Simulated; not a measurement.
`CC[O][Al]([Cl])[Cl]` + CH₃NH₂ → `C[NH][Al]([Cl])[Cl]` + `CCO`  (ligand exchange at the Al–O bond)

Program: an electronic-structure code. Geometries: PBE0-D4/def2-TZVP. ΔE: electronic, gas phase. CBS: MP2 limit from def2 TZ/QZ plus the TZ coupled-cluster correction, frozen cores. Functionals use def2-TZVPP. B3LYP here is the variant with VWN-RPA as its local correlation; programs differ in this. Each species was taken in one conformer, which may not be the lowest.

```
        level  ΔE (eV)
     B3LYP-D4     0.41
     PBE-QIDH     0.38
      LC-ωPBE     0.38
MP2/CBS(def2)     0.40
```

What does CCSD(T)/CBS give? (Best estimate.)

The calculation gave: +0.40 eV. The listed levels differ from it by 0.01, -0.02, -0.02, 0.00 eV.

Largest T1 diagnostic among the species: 0.010.

Leaving LDA and LC-ωPBE aside and taking each functional with its dispersion term where it has one, the values, not all of them listed here, spread over 0.09 eV, from revPBE-D4 to BHLYP-D4. LDA lies −0.03 eV from PBE without D4. In def2-TZVPP, CCSD(T) changes the Hartree–Fock value by −0.08 eV (the triples alone add −0.01 eV) and MP2 changes it by −0.07 eV.

CCSD(T)/CBS has its own doubt, a few kJ/mol and more with outer-core shells, so smaller differences from it don't rank the levels.

Wall times of runs on species here (7 to 11 atoms): revPBE-D4/def2-TZVPP single point (4 runs), 0.85 to 2.1 s each; PBE0-D4/def2-TZVP vibrational analysis (4 runs), 25 s to 3.1 min each. They ran on 2 to 4 threads of Arm Neoverse V2 or Intel Xeon at 2.8 GHz (where recorded). Some hosts were shared with other jobs. The program was a development build.
